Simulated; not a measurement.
All-electron atom: Re III in [Kr] 4d10 4f14 5s2 5p5 5d5 6d1 (not the ground configuration).

All-electron calculation, Dirac Kohn-Sham, PBE, spin-unpolarised, spherical densities, finite nucleus; open shells fill j = l - 1/2 first; Fermi nuclear charge, rms radius 5.3698 fm. Program: a radial shooting solver on a logarithmic mesh with Libxc functionals.

Energy parts (hartree):
total: -16712.0129
kinetic: 18889.3591
electron-nucleus: -41733.2885
Hartree: 6463.9223
exchange-correlation: -332.0058

Orbitals (lengths in bohr, moments of r in powers of bohr; r(max) is where P^2 peaks):
orbital,occ.,eigenvalue (hartree),r(max),<r^2>,<1/r>,<r>
1s1/2,2,-2629.745,0.01124,0.0004481,88.71,0.01804
2s1/2,2,-456.4432,0.06473,0.006819,21.63,0.07559
2p1/2,2,-436.8892,0.04802,0.004859,21.60,0.06246
2p3/2,4,-383.9824,0.05496,0.006057,18.04,0.07054
3s1/2,2,-106.4018,0.1822,0.04448,7.942,0.1969
3p1/2,2,-97.65055,0.1705,0.04075,7.858,0.1870
3p3/2,4,-86.16111,0.1847,0.04730,6.936,0.2019
3d3/2,4,-71.42894,0.1445,0.03659,6.831,0.1765
3d5/2,6,-68.93479,0.1485,0.03838,6.614,0.1811
4s1/2,2,-22.96013,0.4131,0.2193,3.342,0.4405
4p1/2,2,-19.30474,0.4125,0.2256,3.232,0.4450
4p3/2,4,-16.62473,0.4423,0.2604,2.911,0.4784
4d3/2,4,-10.61533,0.4382,0.2821,2.699,0.4933
4d5/2,6,-10.12001,0.4476,0.2950,2.623,0.5047
5s1/2,2,-4.05132,0.9367,1.193,1.313,1.031
5p1/2,2,-2.93630,0.9999,1.431,1.188,1.125
4f5/2,6,-2.55468,0.4144,0.4084,2.184,0.5739
5p3/2,3,-2.52188,1.081,1.683,1.077,1.221
4f7/2,8,-2.46206,0.4192,0.4211,2.153,0.5825
5d3/2,4,-1.04945,1.344,3.125,0.7881,1.642
5d5/2,1,-1.00760,1.381,3.303,0.7646,1.688
6s1/2,0,-0.88349,2.299,7.382,0.5002,2.567
6p1/2,0,-0.64318,2.679,10.40,0.4190,3.041
6p3/2,0,-0.59054,2.900,12.07,0.3862,3.279
6d3/2,1,-0.32897,4.443,26.00,0.2619,4.823
6d5/2,0,-0.32402,4.517,26.76,0.2584,4.894
5f5/2,0,-0.22907,4.684,30.96,0.2272,5.216
5f7/2,0,-0.22876,4.694,31.10,0.2265,5.229

The highest occupied level is 6d3/2 at -8.952 eV. The configuration is held as typed, so some empty levels lie below it. The density falls to 0.001 e/bohr^3 at r = 4.74 bohr.

The calculation behind this took 0.27 s of wall time on one thread of Arm Neoverse N1. The host was shared, so the time is rough.
